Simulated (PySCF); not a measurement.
Job file and geometry (Å, from GFN2-xTB) of an NMR shielding run on SMILES [F][Ge]([F])([F])[C@@H](Cl)C1CC1, C4H6ClF3Ge, GIAO PBE0/pcSseg-1 NMR shielding, non-relativistic, gas phase (PySCF); density fitting, a coarse starting grid and PySCF grid level 2 are the driver's defaults:

```
$ OMP_NUM_THREADS=1 python probes_run.py task.json out

{"job": {"kind": "nmr", "xc": "PBE0", "basis": "pcSseg-1"}, "charge": 0, "multiplicity": 1}
F      1.729541    -1.069882    -1.820809
Ge     1.861696     0.010039    -0.457753
F      2.086872     1.536727    -1.239306
F      3.450039    -0.349583     0.120952
C      0.528322    -0.034180     1.098372
Cl     0.944480     1.398188     2.067394
C     -0.921188    -0.036016     0.738001
C     -1.421433    -0.830854    -0.432213
C     -1.414920     0.663675    -0.490957
H      0.805526    -0.907654     1.691582
H     -1.548467     0.002962     1.622384
H     -0.702624    -1.373032    -1.030659
H     -2.367431    -1.339015    -0.325664
H     -2.354339     1.191176    -0.439126
H     -0.680487     1.145437    -1.124109
```

**Question.** What does the program print?

**Answer.** 
```
coarse grid: 65184 points
cycle   1  E = -2991.4615334717  dE =  3.927e-01  |g| = 1.351e+00  |ddm| = 3.775e+00
cycle   2  E = -2991.0373405343  dE =  4.242e-01  |g| = 2.149e+00  |ddm| = 2.164e+00
cycle   3  E = -2991.6853272634  dE = -6.480e-01  |g| = 2.164e-01  |ddm| = 1.464e+00
cycle   4  E = -2991.6920113398  dE = -6.684e-03  |g| = 9.247e-02  |ddm| = 2.266e-01
cycle   5  E = -2991.6934043057  dE = -1.393e-03  |g| = 2.126e-02  |ddm| = 8.830e-02
cycle   6  E = -2991.6935043371  dE = -1.000e-04  |g| = 4.388e-03  |ddm| = 2.389e-02
cycle   7  E = -2991.6935084403  dE = -4.103e-06  |g| = 9.155e-04  |ddm| = 4.442e-03
final grid: 136664 points
cycle   8  E = -2991.6934475956  dE = -8.553e-08  |g| = 1.076e-03  |ddm| = 2.680e-03
cycle   9  E = -2991.6934474385  dE =  1.571e-07  |g| = 1.413e-03  |ddm| = 2.183e-03
cycle  10  E = -2991.6934478461  dE = -4.077e-07  |g| = 1.587e-04  |ddm| = 1.154e-03
cycle  11  E = -2991.6934478502  dE = -4.035e-09  |g| = 2.794e-05  |ddm| = 1.329e-04
cycle  12  E = -2991.6934478503  dE = -1.623e-10  |g| = 4.638e-06  |ddm| = 2.500e-05
converged SCF energy = -2991.6934478503

GIAO shielding tensors (ppm)
atom      isotropic    diamagn.    paramagn.     s11        s22        s33       span
  0 F      306.927     477.195    -170.268    231.016    273.584    416.180    185.164
  1 Ge    1412.477    2753.820   -1341.344   1333.607   1398.774   1505.049    171.441
  2 F      321.330     476.322    -154.992    248.632    308.832    406.527    157.896
  3 F      316.442     474.775    -158.334    255.598    286.106    407.620    152.022
  4 C      111.837     248.818    -136.981     81.205    124.092    130.212     49.008
  5 Cl     789.588    1146.303    -356.715    579.952    740.690   1048.122    468.170
  6 C      167.463     251.214     -83.752    130.933    155.658    215.797     84.865
  7 C      179.449     253.030     -73.582    150.455    177.751    210.140     59.686
  8 C      175.418     252.720     -77.302    136.255    176.152    213.846     77.592
  9 H       26.560      29.627      -3.066     23.242     26.004     30.435      7.192
 10 H       30.358      30.909      -0.551     22.972     28.218     39.885     16.913
 11 H       30.888      31.576      -0.688     22.949     30.845     38.871     15.922
 12 H       30.846      30.137       0.709     24.598     25.913     42.026     17.428
 13 H       30.628      30.188       0.441     24.750     25.672     41.463     16.712
 14 H       31.250      31.438      -0.188     24.523     30.578     38.647     14.124
```

Relativistic effects, spin–orbit coupling among them, are left out; they matter for Ge and for the light atoms bonded to it.

Size and cost of the density-fitted run: 214 basis functions, 80 s wall time on 1 thread of an Arm Neoverse N1, shared host; peak memory 0.89 GiB.
